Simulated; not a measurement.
Initial-state core-level shifts of neutral tennessine when its valence configuration changes from [Rn] 5f14 6d10 7s2 7p5. Calculated with a radial shooting solver on a logarithmic mesh with Libxc functionals: scalar-relativistic Kohn-Sham, SCAN, spin-polarised, spherical densities, finite nucleus; open shells are filled with parallel spins first (spin-orbit coupling, left out, can overturn this in heavy ions); meta-GGA in the generalised Kohn-Sham scheme; Fermi nuclear charge, rms radius 6.13 fm (estimated from 0.836 A^(1/3) + 0.57 fm). Shifts are changes of the shell-averaged eigenvalues in eV (positive: less bound); the change of the density at the nucleus, which sets a Mossbauer isomer shift, is in e/bohr^3, on a base of 6.515e+07.

\begin{tabular}{lrrrrr}
valence & 1s & 2s & 2p & 3d & density at nucleus \\ \hline
5f14 6d10 7s1.5 7p5.5 & -1.159 & -1.138 & -1.134 & -1.142 & -2335 \\
5f14 6d9.5 7s2 7p5.5 & -2.522 & -2.608 & -2.610 & -2.580 & +388 \\
5f13.5 6d10 7s2 7p5.5 & -7.658 & -8.035 & -8.066 & -8.568 & +1133 \\
5f14 6d9 7s2 7p6 & -4.995 & -5.167 & -5.170 & -5.109 & +745 \\
\end{tabular}

Run times: 5 timed runs behind this took 0.38 to 0.47 s of wall time each (median 0.43 s), on one thread (processor not recorded).
